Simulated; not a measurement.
Reactions of `B[CH2][GeH2][Cl]`.

Calculated with an electronic-structure code (gas phase, PBE0-D4/def2-TZVP geometries, no zero-point term in ΔE). CCSD(T)/CBS adds triple-zeta CCSD(T) − MP2 to the extrapolated MP2 energy (def2 sets, frozen cores). This one scheme is used for every species. Functionals use def2-TZVPP. B3LYP here is the variant with VWN-RPA as its local correlation; programs differ in this. For Ge outer-core shells are correlated without core-valence functions, which leaves a few kJ/mol of doubt a bond. Scalar relativity is left out up to krypton. Each species was taken in one conformer, which may not be the lowest.

```csv
reaction,ωB97X-V (kJ/mol),B3LYP-D4 (kJ/mol),PBE-D4 (kJ/mol),CCSD/CBS(def2) (kJ/mol),CCSD(T)/CBS(def2) (kJ/mol)
`B[CH2][GeH2][Cl]` + `CN[SiH2]Cl` → `C[N]([SiH2]Cl)[GeH2][Cl]` + `BC`,-14,-14,-7,-12,-13
`B[CH2][GeH2][Cl]` + `OC[SiH2]Cl` → `BOC[SiH2]Cl` + `[CH3][GeH2][Cl]`,-132,-136,-126,-131,-130
`B[CH2][GeH2][Cl]` + `S[SiH2]Cl` → `Cl[SiH2][S][GeH2][Cl]` + `BC`,-48,-53,-50,-44,-45
`B[CH2][GeH2][Cl]` + H₂ → `[Cl][GeH3]` + `BC`,-15,-13,-8,-12,-6
`B[CH2][GeH2][Cl]` + `BN` → `BNB` + `[CH3][GeH2][Cl]`,-86,-86,-78,-87,-85
`B[CH2][GeH2][Cl]` + `OC(F)(F)F` → `FC(F)(F)[O][GeH2][Cl]` + `BC`,-32,-32,-21,-24,-23
`B[CH2][GeH2][Cl]` + `[OH][AlH][Cl]` → `BC[O][AlH][Cl]` + `[Cl][GeH3]`,104,103,108,118,120
`B[CH2][GeH2][Cl]` + `F[Si](F)(S)Cl` → `F[Si](F)(Cl)[S][GeH2][Cl]` + `BC`,-46,-52,-49,-41,-42
`B[CH2][GeH2][Cl]` + H₂S → `S[CH2][GeH2][Cl]` + BH₃,80,81,86,82,81
`B[CH2][GeH2][Cl]` + `C=C(O)[SiH3]` → `BOC(=C)[SiH3]` + `[CH3][GeH2][Cl]`,-126,-129,-120,-125,-125
```

Largest T1 diagnostic: 0.014, for `BOC(=C)[SiH3]`.

Wall-clock times of runs on species here (2 to 13 atoms): PBE-D4/def2-TZVPP single point (24 runs), 0.1 to 14 s each on 2 to 4 threads, plus one NVIDIA H100 GPU for 4 of the runs; PBE0-D4/def2-TZVP vibrational analysis (17 runs), 0.15 s to 11 min each on 2 to 4 threads. They ran on various AMD EPYC, Arm Neoverse and Intel Xeon processors (where recorded). Some hosts and some GPUs were shared, and the program was a development build.
